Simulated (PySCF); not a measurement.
**Astatine: a sound run and one with changed settings**

Sound run: At [Xe] 4f14 5d10 6s2 6p5, At⁺ [Xe] 4f14 5d10 6s2 6p4. Calculation: PySCF 2.14, in cc-pVTZ-PP with ECP60MDF (5s4p3d1f, 39 functions); a scalar-relativistic core potential. The sound run starts from symmetry-adapted Hartree-Fock orbitals and uses a fine grid where one is needed.

A second run was set up differently.

```
species  method  sound run (hartree)  changed run (hartree)  converged
     At     UHF           -261.36006             -261.36006        yes
     At   B3LYP           -262.56003             -258.74926        yes
     At     PBE           -262.48852             -258.24462        yes
    At⁺     UHF           -261.02801             -261.02801        yes
    At⁺   B3LYP           -262.18807             -258.19327        yes
    At⁺     PBE           -262.12155             -257.55664        yes
```

Ionisation energy of At:

```
method  sound run (eV)  changed run (eV)
   UHF           9.036             9.036
 B3LYP          10.122            15.129
   PBE           9.986            18.721
```

**Question.** What was changed?
A. radial grid too coarse
B. a valence shell is frozen
C. all electrons correlated in a valence basis
D. level shift left on

**Answer.** A. It used radial step 1.2 in ln r (0.13 in the sound run). A coarse radial grid mis-integrates the density and the exchange-correlation energy, with errors of either sign; Hartree-Fock needs no grid.

Run times: 16 of the runs behind this (PySCF) took 0.01 to 0.82 s of wall time each (median 0.13 s), on one thread of Arm Neoverse V2. The hosts were shared with other jobs. Work shared with other runs, such as the integrals, isn't counted.
